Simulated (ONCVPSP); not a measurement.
# Which change was made? (Th, ONCV)

* Element: thorium (Th)
* Generator: ONCVPSP 4.0.1
* Type: optimised norm-conserving Vanderbilt (ONCV)
* Functional: PBEsol
* Relativity: fully relativistic
* Frozen core: [Xe] 4f14 5d10
* Valence charge: 12
* Reference configuration: 6s2 6p6 6d2 7s1.5 (charge +0.5)
* Partial waves: 6s+7s: rc 2.75 bohr, ncon 3, nbas 6, qcut 5.4 1/bohr, 3 projectors, debl 3.2 Ha; 6p: rc 2.85 bohr, ncon 3, nbas 6, qcut 5.7 1/bohr, 2 projectors, debl 3.9 Ha; 6d: rc 3.80 bohr, ncon 5, nbas 10, qcut 4.6 1/bohr, 1 projector; f scattering state at 0.28 Ha: rc 3.45 bohr, ncon 4, nbas 7, qcut 3.1 1/bohr, 2 projectors, debl 2.9 Ha
* Local potential: polynomial inside 2.45 bohr (lpopt 2, dvloc0 2 Ha)
* Core correction: Teter function, fcfact 4.25, rcfact 1.1

Open shells are filled in proportion to 2j + 1.

In the f channel the program set the typed energies aside and used -0.231, 2.669 Ha (j = l + 1/2; the other j can differ).

Cutoffs, loose and tight: the cutoffs (Ha) at which the residual kinetic energy of the hardest occupied pseudo-wave falls to 1 and 0.1 mHa per electron. They do not see the model core or the augmentation charge, which bear on the density cutoff. Test errors are all-electron minus pseudo excitation energies from the reference, over the configurations 6s2 6p6 6d2 7s2; 6s2 6p6 6d2 7s1; 6s2 6p6 6d2 7s0; 6s2 6p6 6d2 7s1 7p1; variants that change the core or the reference have their own tests. The largest error is taken over the tests solved by every variant that gives reliable tests at all, those not shown here included: 6s2 6p6 6d2 7s0; 6s2 6p6 6d2 7s1; 6s2 6p6 6d2 7s2.

The base gives: outcome: generated, projector energies reset by the program; cutoff, loose: 8.2 Ha; cutoff, tight: 10 Ha; bound ghosts: none; GHOST(+) flags above zero: p3/2, f7/2, f5/2; largest test error (meV): -6.3.

Question: After one change the result is: outcome: generated, projector energies reset by the program; cutoff, loose: 8.0 Ha; cutoff, tight: 10 Ha; bound ghosts: none; GHOST(+) flags above zero: f7/2, f5/2; largest test error (meV): -6.3. Which change was it?
A. p: qcut 4.7
B. p: qcut 5.2
C. p: qcut 3.5

Answer: B. The others give: p: qcut 4.7 → outcome: generated, projector energies reset by the program; cutoff, loose: 8.0 Ha; cutoff, tight: 10 Ha; bound ghosts: none; GHOST(+) flags above zero: f7/2, f5/2; largest test error (meV): -5.9 | p: qcut 3.5 → outcome: generated, projector energies reset by the program; cutoff, loose: 8.0 Ha; cutoff, tight: 10 Ha; bound ghosts: none; GHOST(+) flags above zero: f7/2, f5/2; largest test error (meV): -5.8.

Time and hardware: 4 timed runs behind this took 10 s of wall time each, on one thread (processor not recorded).
